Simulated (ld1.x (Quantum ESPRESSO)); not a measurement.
## Ac (Z = 89) ultrasoft: all-electron and pseudo phase curves

Ac, ultrasoft, made with ld1.x (Quantum ESPRESSO) 7.5 (PBE, scalar-relativistic). Core [Rn], reference 5f0 6d1 7s1 7p0 (charge +1). Waves: 7s (bound): rcut 3.30, rcutus 3.85 bohr; 7s channel at 2.1 Ry: rcut 3.30, rcutus 3.85 bohr; 7p (bound, empty): rcut 3.75, rcutus 4.75 bohr; 7p channel at 0.15 Ry: rcut 3.75, rcutus 4.75 bohr; 6d (bound): rcut 2.70, rcutus 2.95 bohr; 6d channel at 0.3 Ry: rcut 2.70, rcutus 2.95 bohr; 5f (bound, empty): rcut 1.15, rcutus 1.30 bohr; 5f channel at 0.1 Ry: rcut 1.15, rcutus 1.30 bohr. Local part: all-electron potential smoothed inside 4.20 bohr (lloc = -2). Core correction: none. Augmentation charge: PSQ, inside the norm-conserving radii.

The phase is arctan(r·u′/u) with u = r·R(r), unwrapped; energies in Ry, scanned from -3 to 5 Ry. A pole is an energy at which the radial function vanishes at the test radius. The pseudo phase is shifted by a multiple of π to meet the all-electron one at the reference energy, and phase errors are pseudo minus all-electron; the curves can meet again beyond the range given. Levels narrower than the energy grid can be missing from the lists of poles.

```tsv
channel	radius (bohr)	reference energy (Ry)	poles, all-electron	poles, pseudo	unbroken range about the reference energy with phases within 0.05 rad	phase error 1 Ry above the reference energy (rad)
s	5.17	-0.64	-0.38, 1.81	-0.29, 0.09, 2.27	not even at the reference energy	-5.911
p	5.17	-0.38	-1.89, 0.20, 2.63	0.65, 2.14, 3.79	not even at the reference energy	+0.147
d	5.17	-0.55	-0.45, 1.22, 3.93	0.07, 1.68, 4.46	not even at the reference energy	-0.921
f	5.17	-0.41	-0.39, 0.86, 2.91	0.16, 1.31, 3.61	not even at the reference energy	-1.913
```

A Bessel basis up to 400 Ry misses an occupied level by 0.43 Ry, so cutoffs and ghosts were not judged. The potential misses its own reference levels by up to 6.1 eV, so it is not fit for use.

Phases in the s channel:

| E (Ry) | all-electron | pseudo |
| --- | --- | --- |
| -3.00 | 1.444 | -1.690 |
| -2.52 | 1.428 | -1.703 |
| -2.04 | 1.404 | -1.721 |
| -1.56 | 1.359 | -1.750 |
| -1.08 | 1.221 | -1.809 |
| -0.60 | -1.253 | -2.053 |
| -0.12 | -1.700 | -7.666 |
| 0.36 | -2.052 | -7.967 |
| 0.84 | -4.295 | -8.281 |
| 1.32 | -4.620 | -10.582 |
| 1.80 | -4.710 | -10.909 |
| 2.28 | -4.776 | -10.997 |
| 2.76 | -4.877 | -11.061 |
| 3.24 | -5.513 | -11.155 |
| 3.72 | -7.610 | -11.577 |
| 4.20 | -7.767 | -13.790 |
| 4.68 | -7.822 | -14.016 |

Timing: the run behind this took 1.8 s (wall time) on one thread (processor not recorded).
